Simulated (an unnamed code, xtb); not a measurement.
# Ranking isomers of C4H4BClS

6 gas-phase structures of C4H4BClS, from a drawn sample of its isomers (lower ones may exist). Each was relaxed with GFN2-xTB:

A. `SC1=C(Cl)C=CB1`, a singlet
B. `SB1C=CC(Cl)=C1`, a singlet
C. `SC1=CC(Cl)=CB1`, a singlet
D. `SC1=CC=CB1Cl`, a singlet
E. `SB1C=CC=C1Cl`, a singlet
F. `SC1=CC=C(Cl)B1`, a singlet

Task: Estimate their order in r2SCAN-D4/def2-SVP energy at these geometries, lowest first.

Result: Calculated order at r2SCAN-D4/def2-SVP: D (0.000), B (0.176), E (0.312), C (1.547), A (1.661), F (1.836) eV.

Energies above the lowest of each column, in eV; the last columns are at B3LYP-D3(BJ)/def2-SVP geometries and were run for some of them only (a dash: not run or not comparable):

| structure | GFN2-xTB | HF/STO-3G | r2SCAN-D4/def2-SVP | B3LYP-D3(BJ)/def2-SVP | CCSD(T)/def2-SVP + ΔMP2/def2-TZVPP |
| --- | --- | --- | --- | --- | --- |
| D | 0.000 | 0.000 | 0.000 | 0.000 | 0.000 |
| B | 0.102 | 0.111 | 0.176 | 0.239 | 0.184 |
| E | 0.193 | 0.118 | 0.312 | 0.348 | 0.291 |
| C | 0.794 | 1.434 | 1.547 | – | – |
| A | 0.899 | 1.409 | 1.661 | – | – |
| F | 0.959 | 1.424 | 1.836 | – | – |

Every level run on D puts it lowest or level with the lowest. Flexible structures stand in one conformer each, not always the lowest. Frequencies (GFN2-xTB) were run for B, D, E alone. ΔMP2 is the change of the MP2 energy from the smaller to the larger basis.

Over these structures GFN2-xTB departs from r2SCAN-D4/def2-SVP by 0.367 eV on average once a common shift is removed. The r2SCAN-D4/def2-SVP energy: about 2 s on a shared host (unnamed code).

Hardware used for the timed runs behind this: 2 threads of Intel Xeon Platinum 8488C (Sapphire Rapids). The machines were shared, and the unnamed code was a development build.
